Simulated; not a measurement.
The gradient vanishes at this geometry of [C4H5Si]+.

```xyz
10

C     -0.3041    -1.1588    -0.0456
C      1.0084    -0.9548    -0.2377
Si     1.1379     0.8482    -0.1120
C     -0.5993     1.2597     0.1975
C     -1.1823     0.0509     0.1920
H     -0.7638    -2.1429    -0.0524
H      1.7416    -1.7273    -0.4168
H      2.3169     1.7270    -0.2282
H     -1.1089     2.1989     0.3546
H     -2.2465    -0.1007     0.3487
```
Charge +1, spin multiplicity 1.

### Question
Minimum or saddle, according to PBE0/def2-TZVP, unrestricted?

### Answer
Minimum. Modes (cm⁻¹): 197, 303, 494, 552, 587, 691, 736, 779, 810, 910, 936, 1016 (the lowest ones). No other multiplicity that converged ends lower. At this point <S²> = 0.00.
